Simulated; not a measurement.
Question: Species: the nobelium ion No1.5+. Configuration: [Rn] 5f12.5 6d1 7s1 (fractional occupations, a model configuration). All-electron calculation, Dirac Kohn-Sham, PBE, spin-unpolarised, spherical densities, point nucleus; open shells are shared between the two j in proportion to 2j + 1. Program: a radial shooting solver on a logarithmic mesh with Libxc functionals.

Spin-orbit splittings of the eigenvalues, e(l+1/2) - e(l-1/2), with zeta = 2 splitting/(2l+1) and mean radii in bohr:

| shell | occ. | splitting (eV) | zeta (eV) | <r> j=l-1/2 | <r> j=l+1/2 |
|---|---|---|---|---|---|
| 2p | 6 | ? | ? | 0.03802 | 0.04974 |
| 3p | 6 | 1538 | 1025 | 0.1168 | 0.1377 |
| 3d | 10 | 289.9 | 116.0 | 0.1180 | 0.1240 |
| 4p | 6 | 421.3 | 280.9 | 0.2665 | 0.3060 |
| 4d | 10 | 73.68 | 29.47 | 0.2991 | 0.3103 |
| 4f | 14 | 20.71 | 5.917 | 0.2921 | 0.2974 |
| 5p | 6 | 111.1 | 74.05 | 0.5608 | 0.6431 |
| 5d | 10 | 16.32 | 6.526 | 0.6989 | 0.7265 |
| 5f | 12.5 | 2.505 | 0.7157 | 0.9867 | 1.019 |
| 6p | 6 | 17.85 | 11.90 | 1.317 | 1.585 |
| 6d | 1 | 1.010 | 0.4042 | 2.403 | 2.559 |

Estimate the 2p splitting.

Answer: 6500 eV (zeta = 4333 eV).

Timing: the calculation behind this took 0.32 s (wall time) on one thread (processor not recorded).
